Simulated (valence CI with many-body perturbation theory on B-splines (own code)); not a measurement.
Questions on Ra81+

Level of theory: configuration interaction combined with many-body perturbation theory (CI+MBPT): five valence electrons over a frozen Dirac-Fock core [He], a basis of 9 s, 9 p, 8 d, 6 f, 3 g, 1 h functions for each j, with the one-electron correlation potential Σ1, the two-electron term Σ2, the three-electron term Σ3, Breit, model QED; selected CI, second order for the rest (own B-spline code, finite nucleus).

No measured spectrum was set against this ion. As an estimate, large intervals hold to a few tenths of a per cent, small ones and those within an open d or f shell to about a per cent. Among the levels kept, up to 1200 cm⁻¹ of a level comes from second order outside the variational space, and about a tenth of that is noise between levels of different J, which matters for small intervals.

Levels are named by their leading jj configuration (3d3/2^4 stands for four electrons in 3d with j = 3/2), which in mixed levels can hold well under half, so a name can repeat and another be missing.

Rates and lifetimes use the calculated energies. Strong lines usually hold to 10 to 20 %, long lifetimes can be off by a factor of two.

Question: What is the ground level?

Answer: (2s^2 2p1/2^2 2p3/2) J=3/2, composition 49 % 2s²2p³ ²P° + 28 % 2s²2p³ ²D° + 23 % 2s²2p³ ⁴S°, g = 1.290.

Question: What are the static dipole polarisabilities of the lowest levels?

Answer: (2s^2 2p1/2^2 2p3/2) J=3/2 2.40e-05 (tensor 4.2e-06) bohr³, of which the core gives 9.20e-08.

Question: Among levels below 17485 eV, which E1 lines absorb most strongly from the ground level?

Answer: to (2s^2 2p1/2^2 3d5/2) J=5/2 at 0.08957 nm, f = 0.546; to (2s^2 2p1/2 2p3/2 3d3/2) J=5/2 at 0.07363 nm, f = 0.480; to (2s^2 2p1/2 2p3/2 3d3/2) J=3/2 at 0.07361 nm, f = 0.285.

Question: Where does the other parity begin?

Answer: At (2s 2p1/2^2 2p3/2^2) J=5/2, 3630 eV.

Question: How well does LS coupling describe the low levels?

Answer: Among the lowest 20 levels the leading LS term, summed over configurations, holds 64 % on average. For single configurations the figures are 63 % in LS and 100 % in jj coupling. Terms mix most in the J = 3/2 level at 13493 eV, where the leading one holds 36 %.

Time and hardware: the run behind this took 2.9 min on one thread of Arm Neoverse V1. The host was shared, so the time is rough.
